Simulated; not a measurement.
Input:

Input:
```yaml
crystal:
  periodic: [false, false, false]
  atoms:
    - {symbol: Al, position_ang: [0.00000000, 0.00000000, 0.00000000]}
    - {symbol: O, position_ang: [0.00000000, 0.00000000, 1.64976943]}
    - {symbol: O, position_ang: [-0.00000000, -0.00000000, -1.64976943]}
basis:
  gaussian:
    orbitals: def2-TZVPD
hamiltonian:
  xc: {name: CAM-B3LYP}
total_charge: 1
magnetization: {spin_polarized: true, initial_magnetization: 2}
```

What final total energy does it print?

-392.47058 Eh (CAM-B3LYP/def2-TZVPD). The basis has 123 functions.

This state (charge 1, triplet) is run at the relaxed geometry of the species with charge 0 and multiplicity 2.
